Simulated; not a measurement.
Computed with an electronic-structure code on PBE0-D4/def2-TZVP structures; ΔE is electronic, products minus reactants. CBS: MP2 limit from def2 TZ/QZ plus the TZ coupled-cluster correction, frozen cores. This one scheme is used for every species. Functionals use def2-TZVPP. B3LYP here is the variant with VWN-RPA as its local correlation; programs differ in this. Each species was taken in one conformer, which may not be the lowest.

Reaction (substitution at a C–C bond): `NC(O)(F)C=S` + silanol → `NC(O)(F)O[SiH3]` + `C=S`

CCSD(T)/CBS gives -0.2 kJ/mol.

Problem. Another level gave -2.4 kJ/mol. Which?
A. B3LYP-D4/def2-TZVPP
B. MP2/def2-TZVPP
C. HF/def2-TZVPP
D. CCSD/def2-TZVPP

Solution. A. B3LYP-D4 -2.4, HF/def2-TZVPP -19.9, CCSD/def2-TZVPP -6.7, MP2/def2-TZVPP 4.0 kJ/mol.

Largest T1 diagnostic among the species: 0.016.

In def2-TZVPP, CCSD(T) changes the Hartree–Fock value by +15.5 kJ/mol (the triples alone add +2.2 kJ/mol) and MP2 changes it by +23.9 kJ/mol. From PBE to PBE0 (25 % exact exchange), in def2-TZVPP and without D4, ΔE moves by −5.4 kJ/mol.

CCSD(T)/CBS has its own doubt, a few kJ/mol and more with outer-core shells, so smaller differences from it don't rank the levels.

Wall times of runs on species here (4 to 12 atoms): PBE0-D4/def2-TZVPP single point (4 runs), 0.6 to 4.2 s each; CCSD(T)/def2-TZVPP single point (4 runs), 1.8 s to 8.2 min each. They ran on 2 to 4 threads of Arm Neoverse V1 (where recorded). Some hosts were shared with other jobs. The program was a development build.
